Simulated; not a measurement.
The numbers below are computed, except where a source is named.
The arsenic ion As4+, 29 electrons, occupied as [Ar] 3d9 4s1 5s1 (not the ground configuration). Code: a radial shooting solver on a logarithmic mesh with Libxc functionals. Model: Dirac Kohn-Sham, revPBE, spin-unpolarised, spherical densities, finite nucleus; open shells fill j = l - 1/2 first; Fermi nuclear charge, rms radius 4.0968 fm.

Radial electron density D(r) = 4 pi r^2 rho(r):

r (bohr)  D(r) (e/bohr)
0.007075          10.82
0.009362          16.03
0.01239           22.63
0.01639           30.00
0.02169           36.68
0.02869           40.54
0.03796           39.97
0.05023           35.95
0.06646           33.11
0.08794           36.55
0.1164            44.65
0.154             47.26
0.2037            37.83
0.2695            26.09
0.3566            25.51
0.4718            30.20
0.6243            25.72
0.826             14.03
1.093             5.418
1.446             1.940
1.913            0.6600
2.532            0.4097
3.35             0.4725
4.432            0.1935
5.864           0.02294
7.759         0.0005810

D(r) has 4 maxima, at r = 0.0318, 0.143, 0.491, 3.12 bohr, and minima at 0.0670, 0.311, 2.39 bohr, inside which lie 2.09, 10.97, 28.06 electrons.

Time and hardware: the run behind this took 0.09 s (wall time) on one thread (processor not recorded).
